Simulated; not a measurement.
A made-up structure of C₂H₂SSi, singlet:

| atom | x (Å) | y (Å) | z (Å) |
| --- | --- | --- | --- |
| C1 | 0.2136 | -0.1264 | -0.2632 |
| Si2 | -1.4012 | -0.7324 | -0.2610 |
| S3 | 1.5329 | -1.3082 | -0.5836 |
| C4 | 1.0473 | 0.6793 | 0.3626 |
| H5 | 2.0715 | 0.7780 | -0.0014 |
| H6 | 0.8009 | 1.2756 | 1.2387 |

It is relaxed with PBE-D4/def2-SVP and then PBE0-D4/def2-TZVP. Atoms count as bonded within 1.22 times the sum of their covalent radii (H–H: 0.88 Å). The end point is not checked to be a true minimum.

**Question.** Does its bonding change? (A judgement: the text doesn't fix the answer.)

**Answer.** Computed: Yes. Formed: Si2–S3; broken: none.

Where it ends: The first stage lowers the energy by 3.23 eV in 13 steps. It ends as C₂H₂SSi ([CH2][C]1[Si][S]1):
C1  (0.448, -0.154, -0.023)
Si2  (-1.107, -1.092, -0.295)
S3  (0.823, -1.571, -1.032)
C4  (1.171, 0.841, 0.470)
H5  (2.238, 0.937, 0.298)
H6  (0.692, 1.604, 1.074)
(Å)

Labels in which every atom is bracketed show which atoms are joined, not bond orders.

For scale, one of the runs: PBE0-D4/def2-TZVP relaxation, 148 basis functions, launched by `dft run in.yaml --threads 2 --pin off --events-out ev --progress --plain --max-ram 4352MiB`. The run took about 26 s on 2 CPU threads of an Arm Neoverse V1 (shared host).
